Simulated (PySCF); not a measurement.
Assigning NMR signals

Structure with atom numbers: `[CH:1]#[C:2][C:3](=[CH2:4])[c:5]1[cH:6][o:7][n:8][c:9]1[F:10]`; H(Xn) means a hydrogen on atom n. Ha(C4) is cis to C2; Hb(C4) is trans to C2.

Method: GIAO PBE0/pcSseg-1 shieldings, GFN2-xTB structure, in PySCF 2.14 (no solvent model, non-relativistic Hamiltonian, single conformer).

Chemical shifts δ = σref − σ; 13C, 1H against TMS, all at this level.

Q: Assign these signals to the numbered atoms. 13C{1H} NMR (computed): δ 180.6 (C), 167.4 (CH), 133.8 (CH2), 122.6 (C), 116.0 (C), 87.9 (CH), 85.8 (C).

A: 
| δ (ppm) | atoms | environment | reason |
| --- | --- | --- | --- |
| 180.6 | C9 | aromatic carbon bearing fluorine | an ipso carbon deshielded by its heteroatom |
| 167.4 | C6 | aromatic CH next to the ring oxygen | – |
| 133.8 | C4 | terminal =CH2 carbon | an sp2 carbon of a C=C bond |
| 122.6 | C3 | fully substituted alkene carbon | the olefinic region |
| 116.0 | C5 | substituted aromatic carbon | – |
| 87.9 | C1 | terminal alkyne carbon | the triple bond shields along its axis, which puts it between sp3 and sp2 carbons |
| 85.8 | C2 | alkyne carbon | sp carbons lie upfield of alkene carbons because the cylindrical π system leaves one tensor component strongly shielded |

Q: Assign these signals to the numbered atoms. 1H NMR (500 MHz, computed): δ 8.63 (m, 1H), 6.65 (br s, 1H), 6.23 (br s, 1H), 2.75 (s, 1H).

A: 
| δ (ppm) | atoms | environment | reason |
| --- | --- | --- | --- |
| 8.63 | H(C6) | hydrogen on an aromatic CH next to the ring oxygen | it sits in the deshielding region of the aromatic ring current |
| 6.65 | Hb(C4) | hydrogen on a terminal =CH2 carbon | a vinylic proton, deshielded by the sp2 carbon and the C=C anisotropy |
| 6.23 | Ha(C4) | hydrogen on a terminal =CH2 carbon | – |
| 2.75 | H(C1) | hydrogen on a terminal alkyne carbon | it lies on the axis of the triple bond, in its shielding cone |

Splittings by 19F in the carbon and heteronuclear signals aren't shown, as no couplings were computed. Shifts are as computed. Against solution values, carbons near 30 ppm lie about +3 ppm off and those near 130 ppm about +5 ppm. Of 1211 compounds with measured shifts, 218 miss one by over three times the rms of a fit or turn the order of signals round; such compounds aren't used in these exercises. Multiplicities follow the n + 1 count of equivalent neighbours, as no J values were calculated; m marks all less simple cases, F and P coupling included.

Cost: the PBE0/pcSseg-1 NMR shielding run behind this (14 atoms in its input) took 49 s of wall time on one thread (processor not recorded).
